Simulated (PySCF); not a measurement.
CH₃, charge +1, singlet, at a GFN2-xTB geometry (a state made from the parent by changing its charge). Base run: DF-TPSS/6-311++G** run with PySCF.

PySCF was given this input:
```python
from pyscf import gto, scf, dft
import numpy

mol = gto.M(
    atom='''
C     0.00000000    0.00000000    0.00000000
H    -0.02919909    1.10223453   -0.00753304
H     0.96917603   -0.52580274    0.00772045
H    -0.93997694   -0.57643180   -0.00018741
''',
    basis='6-311++g**',
    charge=1,
    verbose=4,
)
print('smallest overlap eigenvalue', numpy.linalg.eigvalsh(mol.intor('int1e_ovlp'))[0])

mf = dft.RKS(mol)
mf.xc = 'tpss'
mf = mf.density_fit(auxbasis='def2-universal-jkfit')
mf.kernel()
```

Each row names what was changed in the base input (with any setting that the change needs). In the `remove_linear_dep_` rows, `lindep`, which decides whether the removal is switched on, was set to the same value as `threshold`, as in `scf.addons.remove_linear_dep_(mf, threshold=1e-2, lindep=1e-2)`.

```csv
change,ΔE vs base (mEh),basis functions,orbitals kept,SCF cycles,outcome
base,0.000,43,43,6,converged
remove_linear_dep_ threshold = 1e-2,-,43,-,50,not converged
uncontracted = on (with basis='unc-6-311++g**'),-0.739,62,62,6,converged
remove_linear_dep_ threshold = 1e-8,0.000,43,43,6,converged
remove_linear_dep_ threshold = 1e-5,0.000,43,43,6,converged
remove_linear_dep_ threshold = 1e-4,0.000,43,43,6,converged
cart = on,-0.143,44,44,6,converged
remove_linear_dep_ threshold = 1e-3,0.000,43,43,6,converged
remove_linear_dep_ threshold = 1e-6,0.000,43,43,6,converged
```
